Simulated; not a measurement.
The input (input.yaml):

```yaml
crystal:
  periodic: [false, false, false]
  atoms:
    - { symbol: "N", position_ang: [1.9547, 1.0969, 0.3813] }
    - { symbol: C, position_ang: [2.0244, -0.2886, 0.0997] }
    - { symbol: Si, position_ang: [0.6594, -0.8348, -1.1043] }
    - { symbol: C, position_ang: [-0.923, -0.6296, -0.3209] }
    - { symbol: O, position_ang: [-1.2775, 0.7212, -0.2012] }
    - { symbol: Al, position_ang: [-2.9388, 0.9644, 0.613] }
    - { symbol: H, position_ang: [1.07588, 1.50367, -0.06304] }
    - { symbol: H, position_ang: [2.75649, 1.63863, -0.02035] }
    - { symbol: H, position_ang: [1.9497, -0.8496, 1.0872] }
    - { symbol: H, position_ang: [3.0167, -0.4929, -0.3425] }
    - { symbol: H, position_ang: [0.8941, -2.254, -1.3941] }
    - { symbol: H, position_ang: [0.7859, -0.0327, -2.3078] }
    - { symbol: H, position_ang: [-1.7812, -1.1072, -1.0072] }
    - { symbol: H, position_ang: [-0.9987, -1.1364, 0.6904] }
    - { symbol: H, position_ang: [-3.0537, 1.0173, 2.2087] }
    - { symbol: H, position_ang: [-4.2463, 1.0629, -0.2704] }
basis:
  gaussian: { orbitals: STO-3G }
hamiltonian:
  xc: pbe0
relax:
  f_tol: 0.015
  max_steps: 40
```

Launched with:

```bash
$ dft run input.yaml --threads 1 --pin off --max-ram 2048MiB --backend cpu --events-out ev --progress --plain --runs-dir out
```

Hardware: 1 thread of Arm Neoverse V1, with other jobs on the host.

Q: Roughly how long does this run take, and how much memory?

A: 100 s, with a peak of 0.18 GiB, for 20 ionic steps.
